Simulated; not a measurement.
The table gives one normalised radial function P(r) = r R(r) (large component) of At4+ in [Hg] 6p0.5 7p0.5 (r in bohr). Calculated with a radial shooting solver on a logarithmic mesh with Libxc functionals: Dirac Kohn-Sham, PBE, spin-unpolarised, spherical densities, point nucleus; open shells fill j = l - 1/2 first.

| r | P |
|---|---|
| 0.003412 | 0.0003 |
| 0.004005 | 0.0005 |
| 0.004699 | 0.0007 |
| 0.005471 | 0.0011 |
| 0.00642 | 0.0017 |
| 0.007534 | 0.0027 |
| 0.008841 | 0.0041 |
| 0.01038 | 0.0063 |
| 0.01218 | 0.0096 |
| 0.01429 | 0.0144 |
| 0.01677 | 0.0216 |
| 0.01968 | 0.0319 |
| 0.02291 | 0.0456 |
| 0.02688 | 0.0654 |
| 0.03155 | 0.0921 |
| 0.03702 | 0.1268 |
| 0.04344 | 0.1702 |
| 0.05098 | 0.2213 |
| 0.05983 | 0.2770 |
| 0.07021 | 0.3311 |
| 0.08239 | 0.3733 |
| 0.09591 | 0.3896 |
| 0.1126 | 0.3667 |
| 0.1321 | 0.2891 |
| 0.155 | 0.1507 |
| 0.1819 | -0.0395 |
| 0.2135 | -0.2531 |
| 0.2505 | -0.4437 |
| 0.294 | -0.5558 |
| 0.345 | -0.5419 |
| 0.4016 | -0.3929 |
| 0.4713 | -0.1089 |
| 0.553 | 0.2529 |
| 0.649 | 0.6163 |
| 0.7616 | 0.9039 |
| 0.8938 | 1.0601 |
| 1.049 | 1.0677 |
| 1.231 | 0.9497 |
| 1.444 | 0.7544 |
| 1.681 | 0.5464 |
| 1.973 | 0.3466 |
| 2.316 | 0.1927 |
| 2.717 | 0.0924 |
| 3.189 | 0.0374 |
| 3.742 | 0.0124 |
| 4.392 | 0.0033 |
| 5.153 | 0.0007 |
| 6.048 | 0.0001 |
| 7.04 | 0.0000 |
| 8.262 | 0.0000 |
| 9.696 | 0.0000 |
| 11.38 | 0.0000 |
| 13.35 | 0.0000 |

Which n and l does it have? It may be an empty orbital.

Answer. n = 5, l = 2: the number of nodes gives n - l - 1 = 2, the rise at small r points to l (this Dirac orbital starts as r^gamma with gamma = sqrt((l + 1)^2 - (Z/c)^2) = 2.94; the j = 5/2 orbital of l + 1 starts with the same power, but with a smaller coefficient, and then steepens), and the extent must fit the shell. The curve is that of 5d5/2; the two j differ most near the nucleus, where j = l - 1/2 has the larger amplitude, and in heavy atoms j = l - 1/2 is also the more compact. 5d5/2: eigenvalue -81.753 eV, 2 radial nodes at r = 0.176, 0.496 bohr, <r> = 1.12 bohr, 90 % of the charge inside 1.66 bohr.

The calculation behind this took 0.23 s of wall time on one thread (processor not recorded).
